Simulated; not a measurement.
Starting geometry of a relaxation: RuF6, multiplicity 5.

```xyz
7

Ru    -0.0158    -0.0491    -0.0092
F      1.1038    -0.4288    -1.4070
F     -1.1101     0.4575     1.4158
F     -1.1272     0.7947    -1.1984
F     -0.8932    -1.5630    -0.2436
F      0.8973     1.5966     0.2442
F      1.1453    -0.8080     1.1982
```
Charge 0, spin multiplicity 5.

**Question.** What does the optimisation end at, by PBE0/def2-TZVP with def2 ECPs, unrestricted?

**Answer.** After 12 energy evaluations the energy has fallen by 12.1 kcal/mol and the intended bonds are there, in a shape that is six-coordinate with largest angles of 175° and 162°. The end point (C2v): minimum.

Final distances Ru1–F2 1.798 Å, Ru1–F3 1.976 Å, Ru1–F4 1.823 Å, Ru1–F5 1.798 Å, Ru1–F6 1.976 Å, Ru1–F7 1.823 Å; angles at Ru1 60, 88, 88, 88, 88, 92, 92, 92, 92, 96, 102, 102, 162, 162, 175°.

At this level the state lies 20.6 kcal/mol above the end found at multiplicity 3. At the end point <S²> = 6.02. Spin–orbit coupling is left out, which matters for heavy atoms. Bonds are judged by distance (1.2 times the sum of covalent radii, 1.32 for bridging hydrogen, 1.5 where pieces are held stiffly; atoms across a flat four-ring of two O, N, S or halogen bridges, and doubly bridged s-block atoms, are not joined).
